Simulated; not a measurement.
Consider the ligand exchange at the Si–N bond: `C[SiH](N)NC#N` + H₂Se → `C[SiH](N)[SeH]` + `N#CN`.

Calculated with an electronic-structure code (gas phase, PBE0-D4/def2-TZVP geometries, no zero-point term in ΔE). CCSD(T)/CBS adds triple-zeta CCSD(T) − MP2 to the extrapolated MP2 energy (def2 sets, frozen cores). This one scheme is used for every species. DFT in def2-TZVPP. B3LYP here is the variant with VWN-RPA as its local correlation; programs differ in this. For Se outer-core shells are correlated without core-valence functions, which leaves a few kJ/mol of doubt a bond. Scalar relativity is left out up to krypton. One conformer a species, not always the lowest.

Q: Is it downhill or uphill in electronic energy at CCSD(T)/CBS, and by how much? (Estimate.)

A: the program gave: Uphill: ΔE = +8.0 kJ/mol.

Q: What do these levels give: PBE-D4, r2SCAN-D4, PBE0-D4, B3LYP-D4, ωB97X-V, ωB97M-V, r2SCAN, PBE0, MP2/def2-TZVPP, HF/def2-QZVPP, SCS-MP2/def2-QZVPP, HF/CBS(def2)? (Best estimate.)

A: The calculation gave: PBE-D4 1.0, r2SCAN-D4 7.7, PBE0-D4 2.5, B3LYP-D4 10.9, ωB97X-V 10.0, ωB97M-V 10.1, r2SCAN 7.1, PBE0 1.7, MP2/def2-TZVPP 9.2, HF/def2-QZVPP 15.8, SCS-MP2/def2-QZVPP 10.4, HF/CBS(def2) 16.0 kJ/mol.

Largest T1 diagnostic among the species: 0.014.

Wall-clock times of runs on species here (3 to 13 atoms): PBE-D4/def2-TZVPP single point (4 runs), 0.8 to 3.2 s each; CCSD(T)/def2-TZVPP single point (4 runs), 1.4 s to 8 min each. They ran on 2 to 4 threads of various AMD EPYC, Arm Neoverse and Intel Xeon processors. The hosts were shared with other jobs. The program was a development build.
